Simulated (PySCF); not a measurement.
Geometries of 2 isomers of C6H9P, from PBE0-D3(BJ)/def2-SVP geometry optimisation, gas phase (PySCF). One conformer each, no zero-point energy, no frequencies.

Problem. Which is lower in electronic energy at this level?
A.
```xyz
16
angstrom
C     -1.556    2.836    0.119
C     -1.131    1.749   -0.225
P     -0.546    0.216   -0.887
C     -1.720   -0.957   -0.058
C      0.986   -0.067    0.095
C      1.550    0.870    0.865
C      1.606   -1.415   -0.136
H     -1.933    3.796    0.425
H     -2.731   -0.767   -0.447
H     -1.442   -1.987   -0.327
H     -1.718   -0.844    1.035
H      2.508    0.682    1.361
H      1.084    1.847    1.021
H      2.580   -1.494    0.368
H      0.963   -2.226    0.245
H      1.756   -1.606   -1.212
```
B.
```xyz
16
angstrom
C     -2.610    1.324    0.159
C     -1.443    1.305    0.809
P     -0.617   -0.156    1.515
C     -1.321   -1.533    0.507
C      0.988    0.022    0.789
C      2.136    0.139    0.400
C      3.501    0.278   -0.073
H     -3.069    2.268   -0.150
H     -3.156    0.410   -0.094
H     -0.940    2.252    1.045
H     -2.352   -1.728    0.840
H     -0.727   -2.438    0.702
H     -1.313   -1.312   -0.570
H      4.217    0.307    0.765
H      3.778   -0.565   -0.724
H      3.624    1.204   -0.656
```

Solution. B. That is `C=CP(C)C#CC`, 4.5 kcal/mol below the other.

| SMILES | atoms numbered as above | E (Eh) | relative (kcal/mol) | relative (kJ/mol) | dipole (D) |
| --- | --- | --- | --- | --- | --- |
| C=CP(C)C#CC | [CH2:1]=[CH:2][P:3]([CH3:4])[C:5]#[C:6][CH3:7] | -574.64047 | 0.0 | 0.0 | 1.49 |
| C#CP(C)C(=C)C | [CH:1]#[C:2][P:3]([CH3:4])[C:5](=[CH2:6])[CH3:7] | -574.63332 | 4.5 | 18.8 | 1.23 |

Run times: of two timed runs behind this (PBE0-D3(BJ)/def2-SVP geometry optimisation; inputs of 16 atoms), the shorter took 86 s of wall time and the longer 88 s, on one thread of Arm Neoverse V2 (where recorded). Some hosts were shared with other jobs, which can slow a run.
